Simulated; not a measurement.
Reactions of C6H13Br, SMILES `CCCCCCBr`.

Isolated molecules relaxed with PBE0-D4/def2-TZVP; ΔE leaves out vibrations. CCSD(T)/CBS is the MP2 limit (def2-TZVPP, def2-QZVPP) plus CCSD(T) − MP2 in def2-TZVPP, frozen cores. This one scheme is used for every species. Functionals use def2-TZVPP. For Br outer-core shells are correlated without core-valence functions, which leaves a few kJ/mol of doubt a bond. Scalar relativity is left out up to krypton. One conformer a species, not always the lowest. Close contacts that the SMILES don't draw, and that count in the energies: Br···B 2.47 Å in `CBCBr`.

```tsv
reaction	CCSD/CBS(def2) (kJ/mol)	PBE-D4 (kJ/mol)
`CCCCCCBr` + `CCO` → `CCCCCCCO` + `CBr`	15	15
`CCCCCCBr` + `CC` → `CCCCCCCBr` + CH₄	-5	-6
`CCCCCCBr` + `CC=O` → `CCCC(C)=O` + `CCCBr`	-24	-26
`CCCCCCBr` + `BC` → `CBCBr` + `CCCCC`	-46	-57
```

Question: Give the CCSD(T)/CBS values in the same order. (Best estimate.)

Answer: Computed: 15, -7, -25, -49 kJ/mol.

Largest T1 diagnostic: 0.014, for `CC=O`.

Wall times of runs on species here: CCSD(T)/def2-TZVPP single point (13 runs), 0.55 s to 4.1 min each. They ran on 2 to 4 threads of AMD EPYC 7R13 or Arm Neoverse V1 (where recorded), plus one NVIDIA H100 GPU for 5 of the runs. Some shared hosts and GPUs; development build.
